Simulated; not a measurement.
Input (wB97X-V/def2-TZVPD):

Input:
```yaml
crystal:
  periodic: [false, false, false]
  atoms:
    - {symbol: Ta, position_ang: [0.00000000, 0.00000000, 0.00000000]}
basis:
  gaussian:
    orbitals: def2-TZVPD
hamiltonian:
  xc: {name: wB97X-V}
total_charge: -1
magnetization: {spin_polarized: true, initial_magnetization: 4}
scf: {lower_state_search: full}
```

End of the output:

```
Functional definition: wB97X-V
integrals: 0.03 GiB planned
375 factors; their error is unknown
integrals: 0.06 GiB planned
75 factors; integrals over basis functions are off by at most 1.8e-4 eV
mean field: 0.23 GiB planned
mean field evaluation 1: about -1544.8851 eV, gradient 4.7e0 eV
mean field evaluation 2: about -1545.1134 eV, gradient 3.0e0 eV
mean field evaluation 4: about -1545.1784 eV, gradient 1.8e-1 eV
mean field evaluation 8: about -1545.1837 eV, gradient 4.4e-3 eV
mean field evaluation 16: about -1545.1983 eV, gradient 8.1e-1 eV
mean field evaluation 32: about -1545.2150 eV, gradient 9.8e-4 eV
mean field evaluation 64: about -1545.2280 eV, gradient 2.2e-2 eV
mean field evaluation 96: about -1545.2281 eV, gradient 1.8e-4 eV
mean field evaluation 128: about -1545.1837 eV, gradient 7.6e-4 eV
mean field evaluation 160: about -1544.9173 eV, gradient 8.4e-1 eV
mean field evaluation 192: about -1545.2281 eV, gradient 1.5e-4 eV
mean field evaluation 224: about -1545.2281 eV, gradient 6.6e-5 eV
mean field -1545.22814897 eV, -56.7860870813 hartree, gradient 5.4e-6 eV, S^2 6.016666; 16 other end points of the search recorded, 0 dependent functions left out
reference -1545.22814985 eV, -56.7860871138 hartree; 9, 5 occupied and 34, 38 virtual orbitals, 375 factors
Total energy: -1545.22814985 eV, -56.7860871138 hartree
```
